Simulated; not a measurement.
The numbers below are computed, except where a source is named.
Task: These are the eigenvalues of the occupied orbitals of an atom or ion with whole-number occupations (eV). Code: a radial shooting solver on a logarithmic mesh with Libxc functionals. Model: Dirac Kohn-Sham, exchange-only B88, spin-unpolarised, spherical densities, finite nucleus; Fermi nuclear charge, rms radius of each element as measured or else 0.836 A^(1/3) + 0.57 fm.

orbital  eigenvalue
1s1/2     -128410.5
2s1/2     -24413.50
2p1/2     -23608.84
2p3/2     -18868.75
3s1/2     -6278.438
3p1/2     -5904.490
3p3/2     -4800.188
3d3/2     -4204.967
3d5/2     -3986.438
4s1/2     -1670.234
4p1/2     -1498.089
4p3/2     -1203.966
4d3/2     -929.5244
4d5/2     -876.2264
4f5/2     -514.8583
4f7/2     -500.4671
5s1/2     -410.3765
5p1/2     -341.0531
5p3/2     -267.6400
5d3/2     -165.5285
5d5/2     -154.5239
6s1/2      -92.6511
6p1/2      -71.5051
6p3/2      -58.5481
5f5/2      -44.8713

Which element is it, and in what charge state? The configuration may be excited. Open shells, if any, fill j = l - 1/2 first.

Result: Z = 96, curium, charge +4: Cm4+ in [Rn] 5f6. The list shows which subshells hold electrons but not how many an open one holds; the 1s level, -4719 hartree, gives Z - s = 97.1 by -(Z - s)^2/2, which with screening and relativity narrows Z to a few neighbours, and the depths of the outer levels then fix element, charge and occupations together.

The run behind this needed 0.25 s on one thread (processor not recorded).
